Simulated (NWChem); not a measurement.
System: InH₃SOF₂; SMILES of its parts S.[OH][In]([F])[F]

NWChem input:

```
start job
memory heap 200 mb stack 900 mb global 1100 mb
geometry units angstroms noautoz
  In    -0.016363     0.463505     0.221266
  F      0.103705     1.626314    -1.346819
  F      1.713772    -0.247274     0.867287
  O     -1.532653     0.509930     1.508292
  H     -2.191157     1.164346     1.245662
  S     -0.152068    -2.118473    -0.705890
  H      1.044339    -2.052784    -0.057379
  H     -0.818981    -2.494508     0.410031
end
basis spherical
  * library def2-svp
end
ecp
  In library def2-ecp
end
dft
  xc n12
  iterations 150
  mulliken
end
task dft energy
```

Output (shortened):

```
             Northwest Computational Chemistry Package (NWChem) 7.3.0
             --------------------------------------------------------

 C1  symmetry detected

                             Geometry "geometry" -> ""
                             -------------------------

 Output coordinates in angstroms (scale by  1.889725989 to convert to a.u.)

  No.       Tag          Charge          X              Y              Z
 ---- ---------------- ---------- -------------- -------------- --------------
    1 In                  49.0000    -0.00396263     0.45764988     0.05363185
    2 F                    9.0000     1.43797954     1.28180497    -0.97932645
    3 F                    9.0000     0.53980498    -0.27042675     1.81151075
    4 O                    8.0000    -1.92808694     0.88830819    -0.21095393
    5 H                    1.0000    -2.04503136     1.53731900    -0.91520623
    6 S                   16.0000     0.04672504    -2.23102207    -0.50593799
    7 H                    1.0000     0.39109038    -2.15127599     0.80986000
    8 H                    1.0000    -1.27485611    -2.32340368    -0.22963409

 Effective nuclear repulsion energy (a.u.)     649.0385674879

                                 NWChem DFT Module
                                 -----------------

 Summary of "ao basis" -> "ao basis" (spherical)
 ------------------------------------------------------------------------------
       Tag                 Description            Shells   Functions and Types
 ---------------- ------------------------------  ------  ---------------------
 In                         def2-svp                10       26   4s4p2d
 F                          def2-svp                 6       14   3s2p1d
 O                          def2-svp                 6       14   3s2p1d
 H                          def2-svp                 3        5   2s1p
 S                          def2-svp                 8       18   4s3p1d

            General Information
            -------------------
          SCF calculation type: DFT
          Wavefunction type:  closed shell.
          No. of atoms     :     8
          No. of electrons :    66
           Alpha electrons :    33
            Beta electrons :    33
          Charge           :     0
          Spin multiplicity:     1
          Use of symmetry is: off; symmetry adaption is: off
          Maximum number of iterations: 150
          AO basis - number of functions:   101
                     number of shells:    45
          Convergence on energy requested:  1.00D-06
          Convergence on density requested:  1.00D-05
          Convergence on gradient requested:  5.00D-04

              XC Information
              --------------
                          N12 Method XC Functional
                           N12 Exchange Functional  1.000
                         N12 Correlation Potential  1.000

             Grid Information
             ----------------
          Grid used for XC integration:  medium
          Radial quadrature: Mura-Knowles
          Angular quadrature: Lebedev.
          Tag              B.-S. Rad. Rad. Pts. Rad. Cut. Ang. Pts.
          ---              ---------- --------- --------- ---------
          In                  1.55      123          10.0       590
          F                   0.50       49          11.0       434
          O                   0.60       49          11.0       434
          H                   0.35       45          12.0       434
          S                   1.00       88          11.0       590
          Grid pruning is: on
          Number of quadrature shells:   493
          Spatial weights used:  Erf1

      Superposition of Atomic Density Guess
      -------------------------------------

 Sum of atomic energies:        -890.17163397

      Non-variational initial energy
      ------------------------------

 Total energy =    -861.586120
 1-e energy   =   -1967.903589
 2-e energy   =     754.881599
 HOMO         =      -0.364825
 LUMO         =      -0.102944

     ---------------------------------------------
      Total Density - Mulliken Population Analysis
     ---------------------------------------------

    Atom       Charge   Shell Charges
 -----------   ------   -------------------------------------------------------
    1 In  21    19.26   2.59 -0.60  0.49  0.18  3.24  2.76  0.38  0.12  9.74  0.38
    2 F    9     9.76   1.99  1.15  0.81  3.57  2.23  0.00
    3 F    9     9.77   1.99  1.16  0.81  3.57  2.23  0.00
    4 O    8     8.95   1.99  1.11  0.69  3.09  2.06  0.00
    5 H    1     0.66   0.53  0.07  0.06
    6 S   16    16.04   2.00  1.99  1.18  0.63  5.94  1.68  2.59  0.03
    7 H    1     0.78   0.57  0.19  0.03
    8 H    1     0.79   0.57  0.19  0.03

   convergence    iter        energy       DeltaE   RMS-Dens  Diis-err
 ---------------- ----- ----------------- --------- --------- ---------
 d= 0,ls=0.0,diis     1   -864.9291184431 -1.22D+03  3.47D-02  1.58D+00
 d= 0,ls=0.0,diis     2   -864.1280095528  8.01D-01  2.27D-02  9.48D+00
 d= 0,ls=0.0,diis     3   -865.1218328971 -9.94D-01  2.86D-03  6.16D-02
 d= 0,ls=0.0,diis     4   -865.1226603977 -8.28D-04  1.90D-03  5.55D-02
 d= 0,ls=0.0,diis     5   -865.1272861954 -4.63D-03  6.98D-04  1.17D-02
  Resetting Diis
 d= 0,ls=0.0,diis     6   -865.1283849285 -1.10D-03  1.77D-04  2.34D-04
 d= 0,ls=0.0,diis     7   -865.1284038478 -1.89D-05  2.56D-04  1.17D-04
 d= 0,ls=0.0,diis     8   -865.1283121645  9.17D-05  1.93D-04  9.74D-04
 d= 0,ls=0.0,diis     9   -865.1284161241 -1.04D-04  1.72D-05  3.67D-06
 d= 0,ls=0.0,diis    10   -865.1284165995 -4.75D-07  3.63D-06  2.58D-07

         Total DFT energy =     -865.128416599508
      One electron energy =    -1973.151463504359
           Coulomb energy =      830.325065409688
    Exchange-Corr. energy =      -73.737888451362
 Nuclear repulsion energy =      351.435869946525

 Numeric. integr. density =       66.000000157336

                       DFT Final Molecular Orbital Analysis
                       ------------------------------------

 Vector   31  Occ=2.000000D+00  E=-2.814993D-01
              MO Center=  5.2D-01, -5.0D-01,  3.1D-01, r^2= 4.7D+00
   Bfn.  Coefficient  Atom+Function         Bfn.  Coefficient  Atom+Function
  ----- ------------  ---------------      ----- ------------  ---------------
    85      0.360548  6 S  py                46     -0.295047  3 F  pz
    82      0.280348  6 S  py                45     -0.273170  3 F  py
    30     -0.211196  2 F  px                32     -0.202011  2 F  pz
    49      0.196121  3 F  pz                48      0.180804  3 F  py
    31     -0.166809  2 F  py                44     -0.152676  3 F  px

 Vector   32  Occ=2.000000D+00  E=-2.709078D-01
              MO Center= -7.2D-01,  6.1D-01, -2.3D-01, r^2= 4.3D+00
   Bfn.  Coefficient  Atom+Function         Bfn.  Coefficient  Atom+Function
  ----- ------------  ---------------      ----- ------------  ---------------
    58      0.447371  4 O  px                30     -0.313304  2 F  px
    61      0.287263  4 O  px                33      0.200118  2 F  px
    85     -0.181356  6 S  py                 3      0.149872  1 In s
    44     -0.147489  3 F  px                11     -0.145498  1 In px
    82     -0.144445  6 S  py                31      0.130797  2 F  py

 Vector   33  Occ=2.000000D+00  E=-2.477197D-01
              MO Center= -1.7D+00,  7.6D-01, -2.1D-01, r^2= 1.5D+00
   Bfn.  Coefficient  Atom+Function         Bfn.  Coefficient  Atom+Function
  ----- ------------  ---------------      ----- ------------  ---------------
    59      0.451623  4 O  py                60      0.423027  4 O  pz
    62      0.320688  4 O  py                63      0.299256  4 O  pz
    85      0.149566  6 S  py                82      0.105563  6 S  py
    20     -0.079697  1 In d  1              17      0.068426  1 In d -2
    15      0.065779  1 In py                79      0.057487  6 S  py

 Vector   34  Occ=0.000000D+00  E=-9.711249D-02
              MO Center= -1.3D-01,  4.7D-01, -3.2D-02, r^2= 4.0D+00
   Bfn.  Coefficient  Atom+Function         Bfn.  Coefficient  Atom+Function
  ----- ------------  ---------------      ----- ------------  ---------------
     3      0.648248  1 In s                  4      0.585707  1 In s
     1     -0.383594  1 In s                 57     -0.292787  4 O  s
    58     -0.275841  4 O  px                85     -0.247094  6 S  py
    61     -0.233268  4 O  px                46     -0.189622  3 F  pz
    30     -0.185653  2 F  px                29     -0.179421  2 F  s

 Vector   35  Occ=0.000000D+00  E=-4.035733D-02
              MO Center= -5.2D-01, -2.1D+00, -3.0D-01, r^2= 3.1D+00
   Bfn.  Coefficient  Atom+Function         Bfn.  Coefficient  Atom+Function
  ----- ------------  ---------------      ----- ------------  ---------------
    98      0.991124  8 H  s                 84      0.839543  6 S  px
    93     -0.428107  7 H  s                 77     -0.383200  6 S  s
    97      0.380172  8 H  s                 81      0.302192  6 S  px
    92     -0.237621  7 H  s                 86      0.218909  6 S  pz
    15     -0.182976  1 In py                78      0.165892  6 S  px

 Vector   36  Occ=0.000000D+00  E=-1.420942D-02
              MO Center= -8.5D-02, -1.9D+00,  3.1D-01, r^2= 3.7D+00
   Bfn.  Coefficient  Atom+Function         Bfn.  Coefficient  Atom+Function
  ----- ------------  ---------------      ----- ------------  ---------------
    93      0.961531  7 H  s                 77     -0.830083  6 S  s
    86     -0.738360  6 S  pz                98      0.592987  8 H  s
    92      0.352069  7 H  s                 12      0.322360  1 In py
     3     -0.303445  1 In s                 83     -0.254474  6 S  pz
    76     -0.229963  6 S  s                  4      0.187104  1 In s

     ---------------------------------------------
      Total Density - Mulliken Population Analysis
     ---------------------------------------------

[...]
```

Level: N12/def2-SVP with def2 effective core potentials on In. Coordinates come from a PBE0/def2-SVP optimisation. No frequency run checked for a minimum. def2 effective core potentials on In; no spin-orbit coupling.
